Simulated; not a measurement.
Species: Ir III. Configuration: [Xe] 4f14 5d7 (the NIST ground configuration).

Calculated with a radial shooting solver on a logarithmic mesh with Libxc functionals: scalar-relativistic Kohn-Sham, exchange-only r2SCAN, spin-polarised, spherical densities, finite nucleus; open shells are filled with parallel spins first (spin-orbit coupling, left out, can overturn this in heavy ions); meta-GGA in the generalised Kohn-Sham scheme; Fermi nuclear charge, rms radius 5.4032 fm.

Energy parts (eV):
total: -484921.31
kinetic: 539045.47
electron-nucleus: -1202079.59
Hartree: 187406.95
exchange: -9294.14

Orbitals (lengths in bohr, moments of r in powers of bohr):
\begin{tabular}{lrrrrr}
orbital & occ. & eigenvalue (eV) & <r^4> & <1/r> & <r> \\ \hline
1s up & 1 & -76216.74 & 4.817e-07 & 92.15 & 0.01744 \\
1s down & 1 & -76216.75 & 4.817e-07 & 92.15 & 0.01744 \\
2s up & 1 & -13375.05 & 0.00007129 & 21.61 & 0.07360 \\
2s down & 1 & -13374.76 & 0.00007129 & 21.61 & 0.07360 \\
2p up & 3 & -11620.45 & 0.00005711 & 19.36 & 0.06624 \\
2p down & 3 & -11620.23 & 0.00005710 & 19.36 & 0.06624 \\
3s up & 1 & -3151.871 & 0.002585 & 8.019 & 0.1902 \\
3s down & 1 & -3151.842 & 0.002585 & 8.019 & 0.1902 \\
3p up & 3 & -2636.315 & 0.002820 & 7.347 & 0.1912 \\
3p down & 3 & -2636.263 & 0.002820 & 7.347 & 0.1912 \\
3d up & 5 & -2067.327 & 0.002179 & 6.916 & 0.1733 \\
3d down & 5 & -2067.158 & 0.002179 & 6.916 & 0.1733 \\
4s up & 1 & -692.2188 & 0.05905 & 3.414 & 0.4233 \\
4s down & 1 & -691.9830 & 0.05907 & 3.413 & 0.4234 \\
4p up & 3 & -522.2176 & 0.07870 & 3.095 & 0.4501 \\
4p down & 3 & -522.0110 & 0.07867 & 3.094 & 0.4502 \\
4d up & 5 & -312.1334 & 0.1120 & 2.765 & 0.4783 \\
4d down & 5 & -311.8804 & 0.1116 & 2.765 & 0.4782 \\
4f up & 7 & -79.1363 & 0.2713 & 2.312 & 0.5364 \\
4f down & 7 & -78.7101 & 0.2620 & 2.318 & 0.5341 \\
5s up & 1 & -117.5095 & 1.750 & 1.360 & 0.9870 \\
5s down & 1 & -115.4974 & 1.699 & 1.371 & 0.9805 \\
5p up & 3 & -74.0113 & 3.279 & 1.155 & 1.140 \\
5p down & 3 & -71.4087 & 3.178 & 1.166 & 1.131 \\
5d up & 5 & -24.6133 & 16.09 & 0.8076 & 1.609 \\
5d down & 2 & -21.5550 & 18.36 & 0.8022 & 1.636 \\
6s up & 0 & -20.7963 & 78.96 & 0.5022 & 2.546 \\
6s down & 0 & -18.7752 & 96.48 & 0.4741 & 2.668 \\
6p up & 0 & -13.0471 & 221.8 & 0.3834 & 3.278 \\
6p down & 0 & -12.0482 & 273.3 & 0.3581 & 3.455 \\
\end{tabular}

The highest occupied level is 5d down at -21.555 eV. The electron density at the nucleus is 1.947e+06 e/bohr^3 (large components only).

Cost: the run behind this needed 0.18 s of wall time on one thread (processor not recorded).
